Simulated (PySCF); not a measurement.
Correlation energy of Am⁸²⁺ (americium, charge +82)

[Ne] 3s2 3p1, 2P determinant. All numbers are calculated (PySCF 2.14, scalar relativity by spin-free X2C-1e, in an even-tempered Gaussian basis (16 s from 30 bohr⁻², ratio 2.5; 13 p from 38 bohr⁻², ratio 2.5; 4 d from 140 bohr⁻², ratio 2.7; 4 f from 220 bohr⁻², ratio 2.7)). Frozen: 1s2; 11 electrons correlated; the 18 highest virtual orbitals of each spin left out.

MP2 pair energies summed by pair of shells (mhartree):

```csv
pair,energy,share (%)
2p-2p,-236.12,44.0
2s-2p,-73.08,13.6
2p-3s,-69.43,12.9
3s-3s,-57.20,10.7
3s-3p,-42.28,7.9
2p-3p,-29.07,5.4
2s-2s,-13.80,2.6
2s-3s,-10.41,1.9
2s-3p,-4.99,0.9
```

Total MP2 correlation energy: -536.39 mhartree.

At this charge the one-electron X2C treatment keeps the bare 1/r₁₂, with no two-electron picture change or Breit term. The effect here is smaller than on the frozen 1s shell; and a scalar Hamiltonian misses the large spin-orbit splitting of the p shells.
